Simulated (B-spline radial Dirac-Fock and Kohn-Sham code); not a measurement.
**The free thorium atom: differential elastic cross section for electrons at 1 keV**

Calculated with a radial B-spline solver, using relativistic (Dirac) partial waves in the static field of the Dirac-Fock atom with Furness-McCarthy exchange, without polarisation or absorption potentials.

The run's input, task.json:

```json
{"items": [{
  "Z": 90,
  "q": 0,
  "cfg": [[1, 0, 2], [2, 0, 2], [2, 1, 6], [3, 0, 2], [3, 1, 6], [3, 2, 10], [4, 0, 2], [4, 1, 6], [4, 2, 10], [4, 3, 14], [5, 0, 2], [5, 1, 6], [5, 2, 10], [6, 0, 2], [6, 1, 6], [6, 2, 2], [7, 0, 2]],
  "A": 232,
  "rrms": 5.7848,
  "do": "elastic",
  "energies": [[1000, 0]],
  "theta": [0, 1, 2, 3, 5, 7, 10, 15, 20, 25, 30, 40, 50, 60, 70, 80, 90, 100, 110, 120, 130, 140, 150, 160, 170, 180]
}]}
```

Launch: `python xray2_run.py task.json out`

```tsv
θ (°)	dσ/dΩ (Å²/sr)	Sherman function
0	137	0.000
1	129	0.000
2	108	0.000
3	82.8	0.000
5	40.8	0.000
7	19.2	0.000
10	7.25	-0.001
15	2.19	-0.006
20	0.958	-0.010
25	0.506	-0.002
30	0.312	0.022
40	0.174	0.058
50	0.0864	0.003
60	0.0307	-0.220
70	0.0410	-0.064
80	0.0672	0.100
90	0.0454	0.219
100	0.00455	0.732
110	0.0177	-0.371
120	0.0773	-0.144
130	0.0958	-0.089
140	0.0415	-0.091
150	0.00582	-0.306
160	0.0889	-0.027
170	0.250	-0.009
180	0.333	0.000
```

The total elastic cross section is 4.73 Å², the first transport cross section 0.774 Å² and the second, weighted with (3/2) sin²θ, 0.816 Å². The mean deflection is ⟨1 − cos θ⟩ = 0.164, and 6.7 % of the collisions scatter beyond 90°.

On this grid of angles the cross section has minima near 60°, 100°, 150°, from interference among the few low partial waves with large phase shifts.
